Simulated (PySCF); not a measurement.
sulfur dioxide (O2S), singlet, geometry from GFN2-xTB; PySCF with HF/3-21G.

This input is right and runs as meant.

The PySCF input:
```python
from pyscf import gto, scf

mol = gto.M(
    atom='''
S     0.01393578   -0.00400644    0.37782868
O    -0.03321683    1.22242899   -0.36419754
O     0.00534526   -1.21441610   -0.39145982
''',
    basis='3-21g',
    verbose=4,
)

mf = scf.RHF(mol)
mf.kernel()
```

It converges to -544.24874 Eh.

Edit:
```diff
-O    -0.03321683    1.22242899   -0.36419754
+O    -0.03321683    1.22242899
```

Question: What happens when this is run?

Answer: The z coordinate of atom 2 was lost. The program stops before any SCF cycle: `ValueError: Coordinates error in O    -0.03321683    1.22242899`.

Edit:
```diff
-O    -0.03321683    1.22242899   -0.36419754
+O    -0,03321683    1.22242899   -0.36419754
```

Question: What happens when this is run?

Answer: A coordinate of atom 2 has a decimal comma. PySCF reads the comma as a separator and, with no error, puts the atom at (0, 3321683, 1.222429) Å, so the system is SO plus a far-off O atom. The RHF run on that geometry doesn't converge: `SCF not converged.`.

Edit:
```diff
 mf = scf.RHF(mol)
+mf.max_cycle = 2
 mf.kernel()
```

Question: What happens when this is run?

Answer: max_cycle is too small for the SCF. The run doesn't converge: `SCF not converged.`.
